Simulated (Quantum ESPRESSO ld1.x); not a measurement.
Task: The californium ion Cf3.5+, configuration [Rn] 5f7.5 7s1 (fractional occupations, a model configuration). Calculated with ld1.x of Quantum ESPRESSO 7.5: scalar-relativistic Kohn-Sham, LDA (Slater exchange, Perdew-Zunger correlation), spin-unpolarised, spherical densities, point nucleus. Some entries of the table are withheld. Estimate them.

orbital,occ.,eigenvalue (eV),<r> (bohr),<1/r> (bohr^-1)
1s,2,(1),0.01237,138.9
2s,2,-26060.6,0.05192,32.73
2p,6,-21108.8,(2),26.20
3s,2,-6745.37,0.1342,11.97
3p,6,-5392.74,0.1401,10.16
3d,10,-4340.11,(3),9.353
4s,2,-1814.22,(4),5.242
4p,6,-1374.03,0.3142,4.518
4d,10,-973.620,0.3248,4.079
4f,14,-563.306,0.3156,3.742
5s,2,-450.046,0.5877,2.420
5p,6,-309.196,0.6653,2.062
5d,10,-172.864,0.7680,1.734
6s,2,-98.6845,1.261,(5)
6p,6,-63.4699,1.542,0.8410
5f,7.5,-47.7732,(6),1.229
7s,1,-31.0685,2.792,0.4561

Result: 
(1) 1s eigenvalue (eV): -135784
(2) 2p <r> (bohr): 0.04937
(3) 3d <r> (bohr): 0.1279
(4) 4s <r> (bohr): 0.2888
(5) 6s <1/r> (bohr^-1): 1.055
(6) 5f <r> (bohr): 1.067

Timing: the calculation behind this took 0.78 s (wall time) on one thread (processor not recorded).
